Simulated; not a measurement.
All-electron atom: neutral helium in [He].

Calculated with a radial shooting solver on a logarithmic mesh with Libxc functionals: Dirac Kohn-Sham, exchange-only PBE, spin-unpolarised, spherical densities, finite nucleus; Gaussian nuclear charge, rms radius 1.6755 fm.

Energy parts (eV):
| part | energy |
|---|---|
| total | -77.612 |
| kinetic | 77.619 |
| electron-nucleus | -182.864 |
| Hartree | 54.890 |
| exchange | -27.258 |

Orbitals (lengths in bohr, moments of r in powers of bohr; <r^-3> diverges for s and p1/2; r(max) is where P^2 peaks):
orbital,occ.,eigenvalue (eV),r(max),<r^-3>,<r^2>
1s1/2,2,-15.0509,0.5572,-,1.280

The highest occupied level is 1s1/2 at -15.051 eV. Summed over all electrons, <r^2> = 2.560 bohr^2, which gives a Langevin (diamagnetic) susceptibility term of -2.03 x 10^-6 cm^3/mol.

Cost: the calculation behind this took 0.03 s (wall time) on one thread (processor not recorded).
